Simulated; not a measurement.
# Abstraction of F: C3H5F + GeHF2 → C3H5 + GeHF3

Gas-phase species: C3H5F `FC1CC1`, singlet; GeHF2 `[F][GeH][F]`, doublet; C3H5 (cyclopropyl) `[CH]1CC1`, doublet; GeHF3 `[F][GeH]([F])[F]`, singlet. A radical takes F: the energy is the difference in strength between the C–F bond broken and the Ge–F bond made.

Shapes, held fixed at every level: PBE0-D4/def2-TZVP. Programs: an electronic-structure code. The zero-point and thermal change to 298 K, harmonic and unscaled (PBE0-D4/def2-TZVP), is -5.8 kJ/mol.

```csv
level,kind,ΔH(298 K) (kJ/mol),less CCSD(T)/def2-TZVPP
MP2/def2-TZVPP,perturbation theory,-59.0,-0.1
HF/def2-SVP,Hartree–Fock,-67.3,-8.4
B3LYP-D4/def2-TZVPP,global hybrid,-38.4,+20.5
wB97X-V/def2-TZVPP,range-separated hybrid,-45.0,+13.9
B2PLYP/def2-TZVPP,double hybrid,-49.0,+9.9
CCSD/def2-SVP,coupled cluster or CI,-54.5,+4.4
CCSD/def2-TZVPP,coupled cluster or CI,-62.3,-3.4
CCSD(T)/def2-TZVPP,coupled cluster or CI,-58.9,0.0
```

The highest level, CCSD(T)/def2-TZVPP, gives ΔH(298 K) = -58.9 kJ/mol; the levels span -67.3 to -38.4. The column of differences is taken from that level and isn't an error. No measured value is set beside it here. Open shells run unrestricted. Relativity is left out for Ge. Outer-core shells of Ge are correlated, in sets that cover them unevenly.

Time and hardware: 24 timed runs behind this (inputs of 4 to 9 atoms) took 1.7 s to 1.7 min of wall time each (median 5.1 s), on 2 threads of AMD EPYC 7R13 (where recorded), plus one NVIDIA H100 GPU for one of the runs. Some hosts and some GPUs were shared, and the program was a development build.
